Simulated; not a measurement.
Values are calculated unless marked as measured or tabulated.
All-electron atom: Sg2+ in [Rn] 5f14 6d3.25 7s0.75 (fractional occupations, a model configuration).

Code: a radial shooting solver on a logarithmic mesh with Libxc functionals. Model: Dirac Kohn-Sham, PBE, spin-unpolarised, spherical densities, point nucleus; open shells fill j = l - 1/2 first.

Energy parts (eV):
part                       energy
total                 -1110969.88
kinetic                1519809.58
electron-nucleus      -3015002.37
Hartree                 401362.81
exchange-correlation    -17139.90

Orbitals (lengths in bohr, moments of r in powers of bohr):
\begin{tabular}{lrrrr}
orbital & occ. & eigenvalue (eV) & <1/r> & small-component weight \\ \hline
1s1/2 & 2 & -165957.3 & 165.8 & 1.81e-01 \\
2s1/2 & 2 & -32852.37 & 43.44 & 4.39e-02 \\
2p1/2 & 2 & -31777.98 & 43.14 & 4.41e-02 \\
2p3/2 & 4 & -23781.51 & 26.91 & 3.45e-02 \\
3s1/2 & 2 & -8664.877 & 15.37 & 1.53e-02 \\
3p1/2 & 2 & -8185.180 & 15.21 & 1.53e-02 \\
3p3/2 & 4 & -6275.304 & 10.88 & 1.25e-02 \\
3d3/2 & 4 & -5577.147 & 10.78 & 1.24e-02 \\
3d5/2 & 6 & -5230.439 & 10.07 & 1.17e-02 \\
4s1/2 & 2 & -2401.756 & 6.554 & 5.86e-03 \\
4p1/2 & 2 & -2178.784 & 6.416 & 5.75e-03 \\
4p3/2 & 4 & -1646.940 & 4.943 & 4.66e-03 \\
4d3/2 & 4 & -1313.261 & 4.773 & 4.44e-03 \\
4d5/2 & 6 & -1223.001 & 4.521 & 4.20e-03 \\
4f5/2 & 6 & -783.7174 & 4.297 & 3.85e-03 \\
4f7/2 & 8 & -757.8196 & 4.203 & 3.76e-03 \\
5s1/2 & 2 & -594.8519 & 2.998 & 2.13e-03 \\
5p1/2 & 2 & -500.1902 & 2.875 & 2.01e-03 \\
5p3/2 & 4 & -355.2656 & 2.304 & 1.58e-03 \\
5d3/2 & 4 & -221.2929 & 2.091 & 1.35e-03 \\
5d5/2 & 6 & -200.3273 & 1.986 & 1.26e-03 \\
5f5/2 & 6 & -48.0123 & 1.541 & 8.00e-04 \\
5f7/2 & 8 & -44.3165 & 1.497 & 7.63e-04 \\
6s1/2 & 2 & -107.3089 & 1.273 & 5.58e-04 \\
6p1/2 & 2 & -76.9413 & 1.148 & 4.64e-04 \\
6p3/2 & 4 & -51.7428 & 0.9022 & 3.11e-04 \\
6d3/2 & 3.25 & -20.3847 & 0.6322 & 1.50e-04 \\
6d5/2 & 0 & -18.7068 & 0.5910 & 1.32e-04 \\
7s1/2 & 0.75 & -21.3223 & 0.4730 & 8.91e-05 \\
\end{tabular}

The highest occupied level is 6d3/2 at -20.385 eV. The density falls to 0.001 e/bohr^3 at r = 4.03 bohr. Summed over all electrons, <r^2> = 59.83 bohr^2, which gives a Langevin (diamagnetic) susceptibility term of -47.4 x 10^-6 cm^3/mol.

Time and hardware: the run behind this needed 0.31 s of wall time on one thread (processor not recorded).
